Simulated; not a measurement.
Reaction (formal hydrolysis of a C–F bond): `N[SiH](Br)CF` + H₂O → `N[SiH](Br)CO` + H–F

Gas-phase electronic energies from the program, PBE0-D4/def2-TZVP geometries. CCSD(T)/CBS adds triple-zeta CCSD(T) − MP2 to the extrapolated MP2 energy (def2 sets, frozen cores). This one scheme is used for every species. Functionals use def2-TZVPP. For Br outer-core shells are correlated without core-valence functions, which leaves a few kJ/mol of doubt a bond. Scalar relativity is left out up to krypton. One conformer a species, not always the lowest.

| level | ΔE (eV) |
| --- | --- |
| r2SCAN-D4 | -0.05 |
| ωB97X-V | -0.04 |
| PBE0 | -0.07 |
| SCS-MP2/def2-TZVPP | -0.09 |
| CCSD/def2-TZVPP | -0.08 |
| MP2/def2-QZVPP | -0.14 |
| MP2/CBS(def2) | -0.14 |
| CCSD/CBS(def2) | -0.07 |

(1) What does CCSD(T)/CBS give? (An estimate is asked.)

Largest T1 diagnostic among the species: 0.009.

Results:

(1) Computed: -0.10 eV. The listed levels differ from it by 0.05, 0.06, 0.03, 0.01, 0.02, -0.04, -0.04, 0.03 eV.

The D4 term adds −0.05 eV with B3LYP and −0.03 eV with PBE0; it sums over pairs of atoms, weighted by their polarisabilities, and B3LYP, whose exchange is more repulsive, gets the larger term. In def2-TZVPP, CCSD(T) changes the Hartree–Fock value by −0.15 eV (the triples alone add −0.02 eV) and MP2 changes it by −0.20 eV.

B3LYP here is the variant with VWN-RPA as its local correlation; programs differ in this.

CCSD(T)/CBS has its own doubt, a few kJ/mol and more with outer-core shells, so smaller differences from it don't rank the levels.

Wall times of runs on species here (2 to 11 atoms): PBE0-D4/def2-TZVP vibrational analysis (2 runs), 0.8 to 1.2 s each on 2 threads; MP2/def2-QZVPP single point (2 runs), 4.4 to 24 s each on 2 to 4 threads, plus one NVIDIA H100 GPU for one of the runs. They ran on AMD EPYC 7R13 or Arm Neoverse V2 (where recorded). Some hosts and some GPUs were shared with other jobs. The program was a development build.
